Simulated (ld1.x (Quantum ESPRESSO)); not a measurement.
**Ge (Z = 32) TM semilocal: all-electron and pseudo phase curves**

- Element: germanium
- Generator: ld1.x (Quantum ESPRESSO) 7.5
- Type: norm-conserving Troullier–Martins (semilocal form)
- Functional: PBE
- Relativity: scalar-relativistic
- Frozen core: [Ar]
- Valence charge: 14
- Reference configuration: 3d10 4s1 4p3
- Partial waves: 4s (bound): rc 1.85 bohr; 4p (bound): rc 1.45 bohr; 4f channel at 0.15 Ry: rc 1.55 bohr; 3d (bound): rc 1.35 bohr
- Local potential: the d channel
- Core correction: none

The phase is arctan(r·u′/u) with u = r·R(r), unwrapped; energies in Ry, scanned from -4 to 5 Ry. A pole is an energy at which the radial function vanishes at the test radius. The pseudo phase is shifted by a multiple of π to meet the all-electron one at the reference energy, and phase errors are pseudo minus all-electron; the curves can meet again beyond the range given. Levels narrower than the energy grid can be missing from the lists of poles.

Task: For each channel, where are the poles, and over which energies does the pseudopotential scatter like the atom?

Result:

| channel | radius (bohr) | reference energy (Ry) | poles, all-electron | poles, pseudo | unbroken range about the reference energy with phases within 0.05 rad | phase error 1 Ry above the reference energy (rad) |
| --- | --- | --- | --- | --- | --- | --- |
| s | 2.00 | -0.93 | 2.02 | 1.87 | below 4.0 | -0.004 |
| p | 2.00 | -0.34 | 3.57 | 2.93 | below 2.9 | -0.015 |
| d | 2.00 | -2.28 | -2.17 | -2.17 | below 0.5 | +0.007 |
| f | 2.00 | 0.15 | none | none | the whole range | +0.000 |

Phases in the d channel:

```json
{"E (Ry)": "-4.00", "all-electron": "1.310", "pseudo": "1.312"}
{"E (Ry)": "-3.76", "all-electron": "1.299", "pseudo": "1.300"}
{"E (Ry)": "-3.52", "all-electron": "1.284", "pseudo": "1.286"}
{"E (Ry)": "-3.28", "all-electron": "1.265", "pseudo": "1.268"}
{"E (Ry)": "-3.04", "all-electron": "1.237", "pseudo": "1.240"}
{"E (Ry)": "-2.80", "all-electron": "1.185", "pseudo": "1.189"}
{"E (Ry)": "-2.56", "all-electron": "1.032", "pseudo": "1.038"}
{"E (Ry)": "-2.32", "all-electron": "-0.921", "pseudo": "-0.920"}
{"E (Ry)": "-2.08", "all-electron": "-1.668", "pseudo": "-1.666"}
{"E (Ry)": "-1.84", "all-electron": "-1.768", "pseudo": "-1.764"}
{"E (Ry)": "-1.60", "all-electron": "-1.814", "pseudo": "-1.808"}
{"E (Ry)": "-1.36", "all-electron": "-1.846", "pseudo": "-1.839"}
{"E (Ry)": "-1.12", "all-electron": "-1.873", "pseudo": "-1.865"}
{"E (Ry)": "-0.88", "all-electron": "-1.899", "pseudo": "-1.889"}
{"E (Ry)": "-0.64", "all-electron": "-1.927", "pseudo": "-1.913"}
{"E (Ry)": "-0.40", "all-electron": "-1.957", "pseudo": "-1.940"}
{"E (Ry)": "-0.16", "all-electron": "-1.991", "pseudo": "-1.969"}
{"E (Ry)": "0.08", "all-electron": "-2.031", "pseudo": "-2.002"}
{"E (Ry)": "0.32", "all-electron": "-2.079", "pseudo": "-2.041"}
{"E (Ry)": "0.56", "all-electron": "-2.139", "pseudo": "-2.088"}
{"E (Ry)": "0.80", "all-electron": "-2.216", "pseudo": "-2.145"}
{"E (Ry)": "1.04", "all-electron": "-2.316", "pseudo": "-2.216"}
{"E (Ry)": "1.28", "all-electron": "-2.452", "pseudo": "-2.308"}
{"E (Ry)": "1.52", "all-electron": "-2.638", "pseudo": "-2.427"}
{"E (Ry)": "1.76", "all-electron": "-2.888", "pseudo": "-2.585"}
{"E (Ry)": "2.00", "all-electron": "-3.195", "pseudo": "-2.793"}
{"E (Ry)": "2.24", "all-electron": "-3.516", "pseudo": "-3.051"}
{"E (Ry)": "2.48", "all-electron": "-3.793", "pseudo": "-3.338"}
{"E (Ry)": "2.72", "all-electron": "-4.004", "pseudo": "-3.611"}
{"E (Ry)": "2.96", "all-electron": "-4.159", "pseudo": "-3.839"}
{"E (Ry)": "3.20", "all-electron": "-4.273", "pseudo": "-4.016"}
{"E (Ry)": "3.44", "all-electron": "-4.359", "pseudo": "-4.149"}
{"E (Ry)": "3.68", "all-electron": "-4.425", "pseudo": "-4.250"}
{"E (Ry)": "3.92", "all-electron": "-4.477", "pseudo": "-4.328"}
{"E (Ry)": "4.16", "all-electron": "-4.519", "pseudo": "-4.389"}
{"E (Ry)": "4.40", "all-electron": "-4.555", "pseudo": "-4.439"}
{"E (Ry)": "4.64", "all-electron": "-4.585", "pseudo": "-4.480"}
{"E (Ry)": "4.88", "all-electron": "-4.611", "pseudo": "-4.514"}
```

The calculation behind this needed 1.3 s of wall time on one thread (processor not recorded).
